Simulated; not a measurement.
Consider the ligand exchange at the Si–O bond: `[AlH2][O][SiH2]S` + `BNC` → `BN(C)[SiH2]S` + `[OH][AlH2]`.

Gas-phase electronic energies from the program, PBE0-D4/def2-TZVP geometries. CCSD(T)/CBS adds triple-zeta CCSD(T) − MP2 to the extrapolated MP2 energy (def2 sets, frozen cores). This one scheme is used for every species. DFT in def2-TZVPP. B3LYP here is the variant with VWN-RPA as its local correlation; programs differ in this. Each species was taken in one conformer, which may not be the lowest.

| level | ΔE (kcal/mol) | difference from CCSD(T)/CBS |
| --- | --- | --- |
| r2SCAN-D4 | 20.8 | 0.8 |
| B3LYP-D4 | 21.1 | 1.1 |
| ωB97M-V | 20.2 | 0.2 |
| PBE | 20.0 | 0.0 |
| B3LYP | 22.8 | 2.8 |
| HF/def2-TZVPP | 25.9 | 5.9 |
| CCSD(T)/def2-TZVPP | 20.0 | 0.0 |
| SCS-MP2/def2-QZVPP | 20.7 | 0.7 |
| MP2/CBS(def2) | 19.4 | -0.6 |
| CCSD/CBS(def2) | 20.9 | 0.9 |
| CCSD(T)/CBS | 20.0 | 0 |

Largest T1 diagnostic among the species: 0.012.

From PBE to PBE0 (25 % exact exchange), in def2-TZVPP and without D4, ΔE moves by +0.8 kcal/mol. In def2-TZVPP, CCSD(T) changes the Hartree–Fock value by −5.9 kcal/mol (the triples alone add −0.9 kcal/mol) and MP2 changes it by −6.5 kcal/mol.

CCSD(T)/CBS has its own doubt, a few kJ/mol and more with outer-core shells, so smaller differences from it don't rank the levels.

Wall times of runs on species here (5 to 13 atoms): PBE0-D4/def2-TZVPP single point (4 runs), 0.7 to 4.4 s each; r2SCAN-D4/def2-TZVPP single point (4 runs), 1.3 to 7 s each; PBE0-D4/def2-TZVP relaxation (4 runs), 2.9 to 70 s each; CCSD(T)/def2-TZVPP single point (4 runs), 2.9 s to 4.6 min each. They ran on 2 to 4 threads of Arm Neoverse V1 or Arm Neoverse V2 (where recorded). Some hosts were shared, and the program was a development build.
